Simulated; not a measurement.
Coupled-cluster diagnostics for AlH2(iPr) (C3H9Al).

Geometry of the singlet (r2SCAN-D4/def2-SVP):

```xyz
13

Al   -0.3487    1.8740    0.1230
H     0.4994    2.9084   -0.7462
H    -1.3247    2.4211    1.2600
C    -0.2455   -0.0604   -0.2650
C    -0.6875   -0.9587    0.8988
C     1.1050   -0.5065   -0.8446
H    -1.0020   -0.1769   -1.0757
H    -1.6835   -0.6868    1.2852
H     0.0162   -0.8981    1.7478
H    -0.7288   -2.0220    0.5975
H     1.0787   -1.5650   -1.1641
H     1.4068    0.0938   -1.7186
H     1.9147   -0.4229   -0.0981
```

Correlated methods freeze 8 core orbitals.

(1) Estimate the CCSD(T) correlation energy, the shares of MP2 and (T), T1 and the reference's ⟨S²⟩ for: charge 0, singlet, own geometry in def2-TZVPP; and the rough time on 4 threads of Intel Xeon 6975P-C on a shared host.

## Answers

(1) 
```csv
state,basis,correlation (eV),MP2 share (%),(T) share (%),T1,⟨S²⟩ (pure),wall time
"charge 0, singlet, own geometry",def2-TZVPP,-18.976,88.8,3.6,0.009,0.00 (0.00),75 s
```
Customary marks for T1 are 0.02 (closed shells), 0.045 (open shells) and about 0.05 (3d metals). T1 stays under 0.02 throughout.
